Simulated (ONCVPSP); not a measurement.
Plane-wave convergence, ONCV potential for Cl

- Element: Cl (Z = 17)
- Generator: ONCVPSP 4.0.1
- Type: optimised norm-conserving Vanderbilt (ONCV)
- Functional: PBE
- Relativity: scalar-relativistic
- Frozen core: [Ne]
- Valence charge: 7
- Reference configuration: 3s2 3p4 (charge +1)
- Partial waves: 3s: rc 1.20 bohr, ncon 4, nbas 8, qcut 5.6 1/bohr, 1 projector; 3p: rc 1.55 bohr, ncon 4, nbas 7, qcut 5.6 1/bohr, 2 projectors, debl 0.6 Ha; d scattering state at 0.41 Ha: rc 1.35 bohr, ncon 4, nbas 7, qcut 6.3 1/bohr, 1 projector
- Local potential: polynomial inside 1.05 bohr (lpopt 3, dvloc0 6 Ha)
- Core correction: Teter function fitted to the true core (icmod 2), fcfact 0.3

In the p channel the program set the typed energies aside and used -0.714, 0.250 Ha.

Task: For each optimised wave give the share of its norm inside rc, the residual kinetic energy above qcut (Ha) and the cutoffs (Ha) for errors of 10, 1, 0.1 and 0.01 mHa per electron.

Result:

```csv
wave,norm inside rc,residual KE,10 mHa,1 mHa,0.1 mHa,0.01 mHa
3s,0.321,1.0e-03,11.4,15.9,41.7,89.9
3p,0.468,1.9e-04,5.4,7.7,23.5,55.9
p projector 2,0.130,1.0e-04,5.3,7.5,15.8,45.6
d projector 1,0.133,5.8e-03,17.8,48.0,90.0,104.1
```

The occupied waves need 16 Ha and 42 Ha for 1 and 0.1 mHa. The cutoffs count occupied waves only; projector 1 of the d channel, the hardest unoccupied one, needs 48 Ha at the loose tolerance.

Time and hardware: the ONCVPSP run behind this took 1.9 s of wall time on one thread (processor not recorded).
